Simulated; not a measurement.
Relaxation of a periodic cell of 20 atoms, B9HN9Cl (surface hBN monolayer, adsorbate HCl), to a largest force component of 0.03 eV/Å in at most 60 steps.

These are results of an electronic-structure code, DFT PBE, scalar-relativistic, plane waves, PAW, not measurements. Settings: cutoff 420 eV, k mesh 2x2x1, gaussian smearing 0.02 eV, no spin polarisation.

```xyz
20
Lattice="7.5300 0.0000 0.0000 -3.7650 6.5212 0.0000 0.0000 0.0000 13.0000" Properties=species:S:1:pos:R:3
B 0.000 0.000 1.000
N 1.255 0.725 1.000
B -1.255 2.174 1.000
N 0.000 2.898 1.000
B -2.510 4.347 1.000
N -1.255 5.072 1.000
B 2.510 0.000 1.000
N 3.765 0.725 1.000
B 1.255 2.174 1.000
N 2.510 2.898 1.000
B 0.000 4.347 1.000
N 1.255 5.072 1.000
B 5.020 0.000 1.000
N 6.275 0.725 1.000
B 3.765 2.174 1.000
N 5.020 2.898 1.000
B 2.510 4.347 1.000
N 3.765 5.072 1.000
Cl -2.510 4.830 2.850
H -5.020 5.314 1.680
```

Where does it end, and by what steps?

The run converged. Limits of this set-up: slab without dipole correction, no dispersion correction for a molecule that may bind weakly. After 12 steps the energy has fallen by 6.018 eV; H20 moved furthest, 1.22 Å. Parted: B17–H20. Joined: N18–H20.

```csv
step,energy less start (eV),largest force component (eV/Å),accepted
0,0.0000,7.325,yes
1,-2.4873,3.158,yes
2,-3.5556,0.869,yes
3,-3.9994,1.780,yes
4,-4.7023,2.441,yes
5,-5.1641,3.157,yes
6,-5.5733,1.371,yes
7,-5.8417,0.610,yes
8,-5.9864,0.264,yes
9,-5.9887,0.547,yes
10,-6.0147,0.185,yes
11,-6.0179,0.083,yes
12,-6.0181,0.012,yes
```

```xyz
20
Lattice="7.5300 0.0000 0.0000 -3.7650 6.5212 0.0000 0.0000 0.0000 13.0000" Properties=species:S:1:pos:R:3
B -0.067 0.087 0.947
N 1.189 0.760 0.883
B -1.329 2.222 0.849
N -0.064 2.935 0.850
B -2.489 4.336 1.440
N -1.312 5.112 0.944
B 2.453 0.020 0.880
N 3.702 0.761 0.800
B 1.184 2.215 0.850
N 2.446 2.938 0.883
B -0.079 4.388 0.849
N 1.191 5.107 0.809
B 4.951 0.040 0.812
N 6.212 0.763 0.809
B 3.719 2.213 0.880
N 4.957 2.927 0.944
B 2.401 4.362 0.947
N 3.657 5.134 1.330
Cl -2.353 4.257 3.457
H -4.012 5.215 2.366
```

Whether the end is a true minimum wasn't checked by a vibrational analysis.

Time of the run: 95 s on 1 CPU thread of a shared host.
